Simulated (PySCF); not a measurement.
# Telling isomers of C5H11NOSi2 apart by NMR

One conformer, relativity neglected, no solvent, equivalent nuclei averaged. Geometry from GFN2-xTB; GIAO PBE0/pcSseg-1 shieldings; PySCF.

Scale: ¹H, ¹³C against TMS (reference shieldings calculated alike). Where no couplings were computed, multiplicities follow the n + 1 count of equivalent neighbours, and m marks all less simple cases (inequivalent or close neighbours, rings, F or P nearby). Shifts are as computed. Against solution values, carbons near 30 ppm lie about +3 ppm off and those near 130 ppm about +5 ppm. Of 1309 compounds with measured shifts, 239 miss one by over three times the rms of a fit or turn the order of signals round; such compounds aren't used in these exercises. OH and NH positions are gas-phase values without hydrogen bonding to other molecules.

(1) Tabulate the signals of `CC(=O)[Si@@H]1C=CCN[SiH2]1`, `C#C[SiH2]O[Si@@]1(C)CCN1` and their relative energies.

(2) What is the quickest way to tell CC(=O)[Si@@H]1C=CCN[SiH2]1 from C#C[SiH2]O[Si@@]1(C)CCN1?

Answers

(1) 
```tsv
SMILES	carbon types	δC	δH	E rel. (kcal/mol)
CC(=O)[Si@@H]1C=CCN[SiH2]1	1×C 2×CH 1×CH2 1×CH3	243.3, 162.5, 134.4, 47.1, 39.0	7.50 (m, 1H), 6.78 (m, 1H), 5.20 (m, 1H), 5.12 (m, 1H), 4.20 (m, 1H), 3.74 (m, 1H), 3.34 (m, 1H), 2.51 (s, 3H), -0.41 (br s, 1H)	36.6
C#C[SiH2]O[Si@@]1(C)CCN1	1×C 1×CH 2×CH2 1×CH3	102.3, 90.0, 42.4, 22.0, 2.8	5.20 (m, 1H), 5.20 (m, 1H), 3.62 (m, 1H), 3.60 (m, 1H), 2.09 (m, 1H), 1.60 (m, 1H), 1.52 (m, 1H), 1.10 (br s, 1H), 0.17 (s, 3H)	0.0
```

Energies are electronic energies at PBE0/pcSseg-1 on these geometries, without zero-point or thermal terms, each for the one conformer computed, which needn't be the lowest.

(2) Both give the same number of carbon signals, but DEPT or the intensities differ. The first has a carbonyl carbon (C) at 243.3 ppm, the second an alkyne carbon (C) at 90.0 ppm. Their most deshielded carbons lie at 243.3 and 102.3 ppm. In the proton spectra the most deshielded non-exchanging signals are 7.50 (m, 1H) and 5.20 (m, 1H).

Cost: of two timed runs behind this (PBE0/pcSseg-1 NMR shielding; inputs of 20 atoms), the shorter needed 46 s of wall time and the longer 87 s, on one thread of Arm Neoverse N1 or Arm Neoverse V2. The hosts were shared with other jobs, which can slow a run.
